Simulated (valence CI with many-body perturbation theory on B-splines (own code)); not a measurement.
**Rn71+: key properties**

Method: valence CI with perturbative core correlation (CI+MBPT): five valence electrons over a frozen Dirac-Fock core [Ne], a basis of 9 s, 9 p, 8 d, 6 f, 3 g, 1 h functions for each j, with the one-electron correlation potential Σ1, the two-electron term Σ2, the three-electron term Σ3, Breit, model QED; selected CI, second order for the rest (own B-spline code, finite nucleus).

The last digits are not significant, and no measured levels were compared; by estimate large intervals hold to a few tenths of a per cent, small ones and those within an open d or f shell to about a per cent. Among the levels kept, up to 620 cm⁻¹ of a level comes from second order outside the variational space, and about a tenth of that is noise between levels of different J, which matters for small intervals.

Levels are named by their leading jj configuration (3d3/2^4 stands for four electrons in 3d with j = 3/2), which in mixed levels can hold well under half, so a name can repeat and another be missing.

Rates and lifetimes use the calculated energies. Strong lines usually hold to 10 to 20 %, long lifetimes can be off by a factor of two.

Question: What is the ground level?

Answer: (3s^2 3p1/2^2 3p3/2) J=3/2, composition 49 % 3s2 3p3 2P° + 27 % 3s2 3p3 2D° + 24 % 3s2 3p3 4S°, g = 1.327.

Question: What are the static dipole polarisabilities of the lowest levels?

Answer: (3s^2 3p1/2^2 3p3/2) J=3/2 0.00124 (tensor 8.5e-05) bohr³, of which the core gives 2.20e-05.

Question: Name the longest-lived excited levels whose lifetime is computed, and their main decay.

Answer: (3s^2 3p1/2 3p3/2 3d5/2) J=9/2 at 86.38 Ry lives 10.6 ns, mostly by E2 to (3s^2 3p1/2^2 3d5/2) J=5/2; (3s^2 3p1/2 3p3/2^2) J=1/2 at 55.44 Ry lives 488 ps, mostly by M1 to (3s^2 3p1/2^2 3p3/2) J=3/2; (3s^2 3p1/2 3p3/2^2) J=5/2 at 54.05 Ry lives 479 ps, mostly by E1 to (3s^2 3p1/2^2 3d3/2) J=3/2.

Question: Among levels below 112.71 Ry, which E1 lines absorb most strongly from the ground level?

Answer: to (3s^2 3p1/2 3p3/2 3d3/2) J=3/2 at 1.163 nm, f = 0.462; to (3s^2 3p1/2 3p3/2 3d3/2) J=5/2 at 1.182 nm, f = 0.341; to (3s^2 3p1/2 3p3/2 3d3/2) J=1/2 at 1.166 nm, f = 0.157.

Question: How well does LS coupling describe the low levels?

Answer: Among the lowest 20 levels the leading LS term, summed over configurations, holds 54 % on average. For single configurations the figures are 52 % in LS and 93 % in jj coupling. Terms mix most in the J = 3/2 level at 73.68 Ry, where the leading one holds 29 %.

Question: What is the ionisation energy?

Answer: 8715.1 eV; NIST lists 8710 ± 60 eV (theoretical).

Question: Where does the other parity begin?

Answer: At (3s^2 3p1/2^2 3d3/2) J=3/2, 20.50 Ry.

The run behind this needed 3 min of wall time on one thread of AMD EPYC 7R43 (Zen 3). The host was shared with other jobs.
